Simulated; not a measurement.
Mean bond length (Å) of eight halogen compounds: PBE-D3(BJ) beside B3LYP-D3(BJ), computed with an electronic-structure code for isolated molecules in the bases named; differences from unrounded values. The eight are the first of their class met in an unordered collection, after screening for sound electronic states; none was chosen by its value. Each level has its own optimised geometry.

```
molecule                                                                  basis  B3LYP-D3(BJ)  PBE-D3(BJ)  difference
---------------------------------------------------------------------  --------  ------------  ----------  ----------
2-chlorobuta-1,3-diene (C₄H₅Cl), SMILES C=CC(=C)Cl                     def2-SVP         1.263       1.269       0.006
1,1,2,2-tetrafluoroethane (C2H2F4), SMILES FC(F)C(F)F                  def2-SVP         1.306       1.314       0.009
C₄H₆ClF, SMILES C=CC[C@@H](Cl)F                                        def2-SVP         1.283       1.290       0.007
C₄H₆ClF, SMILES C[C@]1(F)C[C@H]1Cl                                     def2-SVP         1.311       1.317       0.006
selenium hexafluoride (F6Se), SMILES F[Se](F)(F)(F)(F)F                def2-SVP         1.717       1.735       0.018
C4H2BrCl, SMILES C#C/C=C(/Cl)Br                                        def2-SVP         1.395       1.400       0.005
1-chloro-1,3-difluorobuta-1,2-diene (C₄H₃ClF₂), SMILES CC(F)=C=C(F)Cl  def2-SVP         1.314       1.321       0.007
C4H4ClF, SMILES C(=C)=C(F)CCl                                          def2-SVP         1.296       1.303       0.007
```

PBE-D3(BJ) lies below B3LYP-D3(BJ) in 0 and above it in 8 of the eight; the mean signed difference is 0.008 and the largest 0.018 Å.
